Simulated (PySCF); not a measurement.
CHN, charge +1, doublet, geometry from GFN2-xTB (a state made from the parent by changing its charge; the spin is typed, not shown lowest); PySCF with B3LYP/def2-TZVP, IEF-PCM(dichloromethane).

Input for PySCF:
```python
from pyscf import gto, scf, dft, solvent

mol = gto.M(
    atom='''
C    -0.00000000   -0.00000000   -0.48312722
N     0.00000000    0.00000000    0.64165945
H    -0.00000000   -0.00000000   -1.59285286
''',
    basis='def2-tzvp',
    charge=1,
    spin=1,
    verbose=4,
)

mf = dft.UKS(mol)
mf.xc = 'b3lyp'
mf = mf.PCM()
mf.with_solvent.method = 'IEF-PCM'
mf.with_solvent.eps = 8.93
mf.with_solvent.lebedev_order = 41
mf.kernel()
```

It wrote (shortened):

```
PySCF version 2.14.0

[INPUT] verbose = 4
[INPUT] num. atoms = 3
[INPUT] num. electrons = 13
[INPUT] charge = 1
[INPUT] spin (= nelec alpha-beta = 2S) = 1
[INPUT] symmetry False subgroup None
[INPUT] Mole.unit = angstrom
[INPUT] Symbol           X                Y                Z      unit          X                Y                Z       unit  Magmom
[INPUT]  1 C      0.000000000000   0.000000000000  -0.483127220000 AA    0.000000000000   0.000000000000  -0.912978129122 Bohr   0.0
[INPUT]  2 N      0.000000000000   0.000000000000   0.641659450000 AA    0.000000000000   0.000000000000   1.212560625739 Bohr   0.0
[INPUT]  3 H      0.000000000000   0.000000000000  -1.592852860000 AA    0.000000000000   0.000000000000  -3.010055662130 Bohr   0.0

nuclear repulsion = 24.2785607345774
number of shells = 26
number of NR pGTOs = 100
number of NR cGTOs = 68
basis = def2-tzvp
ecp = {}

******** <class 'pyscf.solvent._attach_solvent.PCMUKS'> ********
method = PCMUKS
initial guess = minao
damping factor = 0
level_shift factor = 0
DIIS = <class 'pyscf.scf.diis.CDIIS'>
diis_start_cycle = 1
diis_space = 8
diis_damp = 0
SCF conv_tol = 1e-09
SCF conv_tol_grad = None
SCF max_cycles = 50
direct_scf = True
direct_scf_tol = 1e-13
number electrons alpha = 7  beta = 6
XC library pyscf.dft.libxc version 7.1.2
    S. Lehtola, C. Steigemann, M. J. T. Oliveira, and M. A. L. Marques,  SoftwareX 7, 1–5 (2018)
XC functionals = b3lyp
    P. J. Stephens, F. J. Devlin, C. F. Chabalowski, and M. J. Frisch,  J. Phys. Chem. 98, 11623 (1994)
radial grids:
    Treutler-Ahlrichs [JCP 102, 346 (1995); DOI:10.1063/1.469408] (M4) radial grids

becke partition: Becke, JCP 88, 2547 (1988); DOI:10.1063/1.454033
pruning grids: <function nwchem_prune>
grids dens level: 3
symmetrized grids: False
atomic radii adjust function: <function treutler_atomic_radii_adjust>
small_rho_cutoff = 0
******** <class 'pyscf.solvent.pcm.PCM'> (In testing) ********

WARN: PCM is an experimental feature. It is still in testing.
Features and APIs may be changed in the future.

lebedev_order = 41 (590 grids per sphere)
eps = 8.93
frozen = False
Set gradient conv threshold to 3.16228e-05
tot grids = 37832
PCM E_diel = -5.62206937790353e-05
Solvent Energy = -5.62206937790353e-05
init E= -93.5828343261334

PCM E_diel = -0.118202586916528
Solvent Energy = -0.118202586916528
cycle= 1 E= -93.0376274897151  delta_E= 0.545  |g|= 0.208  |ddm|= 1.05
PCM E_diel = -0.111025651027524
Solvent Energy = -0.111025651027524
cycle= 2 E= -93.0498071085042  delta_E= -0.0122  |g|= 0.188  |ddm|= 0.319
PCM E_diel = -0.115227555493191
Solvent Energy = -0.115227555493191
cycle= 3 E= -93.0632849602629  delta_E= -0.0135  |g|= 0.0789  |ddm|= 0.127
PCM E_diel = -0.113481286869118
Solvent Energy = -0.113481286869118
cycle= 4 E= -93.0657047644516  delta_E= -0.00242  |g|= 0.0158  |ddm|= 0.0455
PCM E_diel = -0.113814784571539
Solvent Energy = -0.113814784571539
cycle= 5 E= -93.0658148926909  delta_E= -0.00011  |g|= 0.00145  |ddm|= 0.00938
PCM E_diel = -0.113785683388289
Solvent Energy = -0.113785683388289
cycle= 6 E= -93.0658163003064  delta_E= -1.41e-06  |g|= 0.000283  |ddm|= 0.00134
PCM E_diel = -0.113788638143475
Solvent Energy = -0.113788638143475
cycle= 7 E= -93.0658164272873  delta_E= -1.27e-07  |g|= 9.55e-05  |ddm|= 0.00044
PCM E_diel = -0.11378899351751
Solvent Energy = -0.11378899351751
cycle= 8 E= -93.0658164492366  delta_E= -2.19e-08  |g|= 3.41e-05  |ddm|= 0.000187
PCM E_diel = -0.113788837015295
Solvent Energy = -0.113788837015295
cycle= 9 E= -93.065816452578  delta_E= -3.34e-09  |g|= 1.08e-05  |ddm|= 7.81e-05
PCM E_diel = -0.113788940177424
Solvent Energy = -0.113788940177424
cycle= 10 E= -93.0658164528941  delta_E= -3.16e-10  |g|= 1.78e-06  |ddm|= 2.79e-05
PCM E_diel = -0.113788922356508
Solvent Energy = -0.113788922356508
Extra cycle  E= -93.0658164529074  delta_E= -1.33e-11  |g|= 1.42e-06  |ddm|= 4.26e-06
converged SCF energy = -93.0658164529074  <S^2> = 0.75173021  2S+1 = 2.0017295
```
